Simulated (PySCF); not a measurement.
Positional isomers: trisilane methoxy+trifluoromethyl. Gas-phase values, no solvent. One relaxed conformer stands for each flexible species; it need not be the lowest. Strings in code marks are SMILES. All members: neutral, multiplicity 1. Level: B3LYP-D3(BJ)/def2-TZVP // B3LYP-D3(BJ)/def2-SVP (PySCF), beside PBE-D3(BJ)/def2-TZVP // B3LYP-D3(BJ)/def2-SVP (PySCF) at the same geometries. B3LYP has the VWN-RPA correlation part, as in Gaussian. 

```
species                                                                              HOMO–LUMO gap, PBE (eV)  HOMO–LUMO gap, B3LYP-D3(BJ) (eV)
-----------------------------------------------------------------------------------  -----------------------  --------------------------------
`CO[Si@@H]([SiH3])[SiH2]C(F)(F)F` (C–O–Si–Si torsion 63°, Si–Si–Si–C torsion -44°)                      4.58                              6.31
`CO[Si]([SiH3])([SiH3])C(F)(F)F` (C–O–Si–Si torsion 175°)                                               4.93                              6.71
`CO[SiH2][SiH2][SiH2]C(F)(F)F`                                                                          5.01                          withheld
`CO[SiH2][Si@@H]([SiH3])C(F)(F)F` (C–O–Si–Si torsion -177°, O–Si–Si–Si torsion 25°)                     5.13                              6.87
`CO[Si@@H]([SiH2][SiH3])C(F)(F)F` (C–O–Si–Si torsion -180°, O–Si–Si–Si torsion 65°)                     5.41                              7.20
```

Problem. Fit y = a + b·x, y being the HOMO–LUMO gap at the first level, to the 4 complete rows by least squares, with x = the PBE value in eV. Give a, b and the rms residual, and predict the withheld value.

Solution. Means of the 4 rows: x̄ = 5.0125, ȳ = 6.7725 eV. Σ(x − x̄)² = 0.36568 and Σ(x − x̄)(y − ȳ) = 0.38658, so b = 1.057 and a = ȳ − b·x̄ = 1.474 eV. The rms residual is 0.019 eV. At x = 5.01 the line gives 6.77 eV. The run for `CO[SiH2][SiH2][SiH2]C(F)(F)F` gave 6.80 eV, so the line is off by 0.03 eV, within twice the rms residual.

Codes: PySCF.
